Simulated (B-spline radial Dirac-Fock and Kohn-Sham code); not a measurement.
## Magnetic form factor of the 4d shell of Th⁴⁸⁺

System: Th⁴⁸⁺, [Kr] 4d6.

Calculated with a radial B-spline solver, using relativistic Hartree-Fock (Dirac-Fock) wave functions, averaged over the configuration. ⟨j_K⟩ is the integral of the 4d radial density with the spherical Bessel function j_K(4πsr), s = sin θ/λ.

| s (Å⁻¹) | ⟨j0⟩ | ⟨j2⟩ | ⟨j4⟩ |
| --- | --- | --- | --- |
| 0 | 1.0000 | 0.0000 | 0.0000 |
| 0.05 | 0.9978 | 0.0009 | 0.0000 |
| 0.1 | 0.9913 | 0.0035 | 0.0000 |
| 0.15 | 0.9805 | 0.0078 | 0.0000 |
| 0.2 | 0.9656 | 0.0137 | 0.0001 |
| 0.25 | 0.9467 | 0.0211 | 0.0002 |
| 0.3 | 0.9240 | 0.0299 | 0.0003 |
| 0.35 | 0.8979 | 0.0400 | 0.0006 |
| 0.4 | 0.8685 | 0.0512 | 0.0010 |
| 0.45 | 0.8362 | 0.0633 | 0.0016 |
| 0.5 | 0.8013 | 0.0762 | 0.0024 |
| 0.6 | 0.7254 | 0.1033 | 0.0047 |
| 0.7 | 0.6436 | 0.1310 | 0.0082 |
| 0.8 | 0.5592 | 0.1577 | 0.0130 |
| 0.9 | 0.4748 | 0.1820 | 0.0193 |
| 1 | 0.3933 | 0.2027 | 0.0271 |
| 1.1 | 0.3169 | 0.2188 | 0.0362 |
| 1.2 | 0.2472 | 0.2298 | 0.0464 |
| 1.4 | 0.1329 | 0.2357 | 0.0687 |
| 1.6 | 0.0547 | 0.2217 | 0.0910 |

Radial moments of the shell: ⟨r²⟩ = 0.1185, ⟨r⁴⟩ = 0.02051, ⟨r⁶⟩ = 0.004661 in powers of bohr.
